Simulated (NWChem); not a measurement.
System: AlAsH6O; SMILES of its parts [AsH3].[OH][AlH2]

Excerpt of the output:

```
             Northwest Computational Chemistry Package (NWChem) 7.3.0
             --------------------------------------------------------

 C1  symmetry detected

                             Geometry "geometry" -> ""
                             -------------------------

 Output coordinates in angstroms (scale by  1.889725989 to convert to a.u.)

  No.       Tag          Charge          X              Y              Z
 ---- ---------------- ---------- -------------- -------------- --------------
    1 Al                  13.0000    -0.64970593     1.55385682    -0.00012610
    2 H                    1.0000    -1.41998260     1.49738173     1.39861086
    3 H                    1.0000    -1.40579162     1.43683439    -1.39251904
    4 O                    8.0000     0.91814524     2.29073041    -0.06684059
    5 H                    1.0000     1.32840583     2.56257742     0.76387885
    6 As                  33.0000     0.05576638    -1.15935809    -0.00384528
    7 H                    1.0000     0.87911915    -1.81057107     1.09959723
    8 H                    1.0000     0.88979324    -1.70915706    -1.15115785
    9 H                    1.0000    -1.01081934    -2.24423036    -0.05515167

 Effective nuclear repulsion energy (a.u.)     230.8145149392

                                 NWChem DFT Module
                                 -----------------

 Summary of "ao basis" -> "ao basis" (spherical)
 ------------------------------------------------------------------------------
       Tag                 Description            Shells   Functions and Types
 ---------------- ------------------------------  ------  ---------------------
 Al                          6-31g*                  8       18   4s3p1d
 H                           6-31g*                  2        2   2s
 O                           6-31g*                  6       14   3s2p1d
 As                          6-31g*                 12       32   5s4p3d

            General Information
            -------------------
          SCF calculation type: DFT
          Wavefunction type:  closed shell.
          No. of atoms     :     9
          No. of electrons :    60
           Alpha electrons :    30
            Beta electrons :    30
          Charge           :     0
          Spin multiplicity:     1
          Use of symmetry is: off; symmetry adaption is: off
          Maximum number of iterations: 150
          AO basis - number of functions:    76
                     number of shells:    38
          Convergence on energy requested:  1.00D-06
          Convergence on density requested:  1.00D-05
          Convergence on gradient requested:  5.00D-04

              XC Information
              --------------
                          KT2 Method XC Functional
                        Slater Exchange Functional  1.072 local
                           KT1 gradient correction  1.000 non-local
            Perdew 1991 LDA Correlation Functional  0.577 local

             Grid Information
             ----------------
          Grid used for XC integration:  medium
          Radial quadrature: Mura-Knowles
          Angular quadrature: Lebedev.
          Tag              B.-S. Rad. Rad. Pts. Rad. Cut. Ang. Pts.
          ---              ---------- --------- --------- ---------
          Al                  1.25       88          10.0       590
          H                   0.35       45          12.0       434
          O                   0.60       49          12.0       434
          As                  1.15      112          11.0       590
          Grid pruning is: on
          Number of quadrature shells:   519
          Spatial weights used:  Erf1

      Superposition of Atomic Density Guess
      -------------------------------------

 Sum of atomic energies:       -2553.44784584

      Non-variational initial energy
      ------------------------------

 Total energy =   -2554.038683
 1-e energy   =   -4015.889363
 2-e energy   =    1231.036166
 HOMO         =      -0.323453
 LUMO         =       0.020299

     ---------------------------------------------
      Total Density - Mulliken Population Analysis
     ---------------------------------------------

    Atom       Charge   Shell Charges
 -----------   ------   -------------------------------------------------------
    1 Al  13    12.26   2.00  2.00  5.97  0.80  0.89  0.24  0.20  0.15
    2 H    1     1.17   0.47  0.69
    3 H    1     1.17   0.48  0.69
    4 O    8     9.18   2.00  0.94  3.21  0.92  2.10  0.01
    5 H    1     0.44   0.35  0.09
    6 As  33    33.14   2.00  2.00  6.00  2.00  5.99  1.34  2.44  0.34  0.94  6.91  2.95  0.22
    7 H    1     0.88   0.42  0.46
    8 H    1     0.88   0.42  0.46
    9 H    1     0.88   0.41  0.46

   convergence    iter        energy       DeltaE   RMS-Dens  Diis-err
 ---------------- ----- ----------------- --------- --------- ---------
 d= 0,ls=0.0,diis     1  -2569.0007769641 -2.80D+03  3.09D-02  7.61D-01
 d= 0,ls=0.0,diis     2  -2568.5358669653  4.65D-01  2.40D-02  4.78D+00
 d= 0,ls=0.0,diis     3  -2569.0858820231 -5.50D-01  3.51D-03  7.80D-02
 d= 0,ls=0.0,diis     4  -2569.0930537177 -7.17D-03  9.58D-04  1.49D-02
 d= 0,ls=0.0,diis     5  -2569.0940392591 -9.86D-04  2.31D-04  4.16D-04
  Resetting Diis
 d= 0,ls=0.0,diis     6  -2569.0940838944 -4.46D-05  7.21D-05  1.95D-05
 d= 0,ls=0.0,diis     7  -2569.0940871542 -3.26D-06  3.97D-05  1.66D-06
 d= 0,ls=0.0,diis     8  -2569.0940865815  5.73D-07  2.34D-05  6.91D-06
 d= 0,ls=0.0,diis     9  -2569.0940874092 -8.28D-07  4.91D-06  1.13D-07

         Total DFT energy =    -2569.094087409228
      One electron energy =    -4021.071124618048
           Coulomb energy =     1346.142727097030
    Exchange-Corr. energy =     -124.980204827366
 Nuclear repulsion energy =      230.814514939155

 Numeric. integr. density =       59.999994643405

                       DFT Final Molecular Orbital Analysis
                       ------------------------------------

[...]
```

Level: KT2/6-31G* (spherical d). Structure relaxed at the B3LYP/6-31G* (spherical d) level.

### Question
Reconstruct the input file.

### Answer
This is not unique; one that fits is the input that was run:
```
start job
memory heap 200 mb stack 900 mb global 1100 mb
geometry units angstroms noautoz
  Al    -0.601341     1.606300    -0.079624
  H     -1.247481     1.472814     1.375596
  H     -1.483236     1.656751    -1.400167
  O      1.000210     2.252403    -0.231861
  H      1.499263     2.425609     0.576381
  As    -0.081589    -1.132992    -0.371818
  H      0.790443    -1.925977     0.592707
  H      0.609593    -1.628209    -1.633259
  H     -1.218563    -2.144355    -0.412071
end
basis spherical
  Al library 6-31g*
  H library 6-31g*
  O library 6-31g*
  As library 6-31g*
end
dft
  xc kt2
  iterations 150
  mulliken
end
task dft energy
```
